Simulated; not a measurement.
Several settings on one geometry of [Ni(dmso-O)(NH3)5]2+ (C2H21N5NiOS²⁺) (that of the charge 2 triplet, r2SCAN-D4/def2-SVP). The program on 2 threads of AMD EPYC 7R13 on a shared host and a share (18 GiB) of an NVIDIA H100 80GB HBM3; times are rough.

| atom | x (Å) | y (Å) | z (Å) |
| --- | --- | --- | --- |
| Ni1 | -0.0615 | 0.1713 | -1.0719 |
| O2 | 0.0561 | 0.2296 | 1.0255 |
| S3 | 0.2519 | -0.9112 | 2.0755 |
| C4 | -1.1790 | -0.7933 | 3.1674 |
| C5 | 1.5170 | -0.2902 | 3.1998 |
| H6 | -1.0409 | -1.4911 | 4.0074 |
| H7 | -1.2717 | 0.2433 | 3.5245 |
| H8 | -2.0636 | -1.0929 | 2.5885 |
| H9 | 1.2269 | 0.7145 | 3.5419 |
| H10 | 2.4682 | -0.2600 | 2.6509 |
| H11 | 1.6078 | -0.9877 | 4.0465 |
| N12 | -0.2191 | 0.3108 | -3.1964 |
| H13 | 0.5327 | -0.1463 | -3.7225 |
| H14 | -0.2175 | 1.2759 | -3.5418 |
| H15 | -1.0798 | -0.0938 | -3.5791 |
| N16 | 2.0649 | -0.0587 | -1.1185 |
| H17 | 2.5735 | 0.4647 | -1.8384 |
| H18 | 2.4398 | -1.0103 | -1.1830 |
| H19 | 2.4182 | 0.3030 | -0.2277 |
| N20 | -2.1539 | 0.4999 | -0.7993 |
| H21 | -2.2470 | 0.8052 | 0.1746 |
| H22 | -2.7952 | -0.2938 | -0.8913 |
| H23 | -2.5885 | 1.2409 | -1.3581 |
| N24 | 0.2266 | 2.2734 | -0.8072 |
| H25 | -0.5165 | 2.9137 | -1.1026 |
| H26 | 1.0862 | 2.6975 | -1.1688 |
| H27 | 0.2816 | 2.3724 | 0.2124 |
| N28 | -0.3006 | -1.9570 | -1.1439 |
| H29 | -1.2647 | -2.2928 | -1.2367 |
| H30 | 0.0536 | -2.4316 | -0.3059 |
| H31 | 0.1946 | -2.4056 | -1.9218 |

Totals from different functionals, basis sets or treatments of relativity can't be compared as stabilities.

Task: Give the basis size and estimate the energy, ⟨S²⟩ and time of these runs.

```csv
run,method,charge,state,further keys
1,ROKS ωB97X-V/aug-cc-pVDZ,2,triplet,fitting: {mean_field: def2-universal-jkfit}
2,ROKS revPBE-D4/def2-mTZVP,2,triplet,forces asked
3,UKS revPBE0-D3(BJ)-ATM/def2-SVPD,2,triplet,"final_grid: {core_spheres: 8, valence_spheres: 7, degree: 23}; scf: {lower_state_search: off}; forces asked"
```

Result: 
```
run  functions  energy (Eh)  ⟨S²⟩  wall time
  1        459   -2343.7234     –       33 s
  2        275   -2343.8671     –      8.5 s
  3        392   -2343.0445  2.00        6 s
```
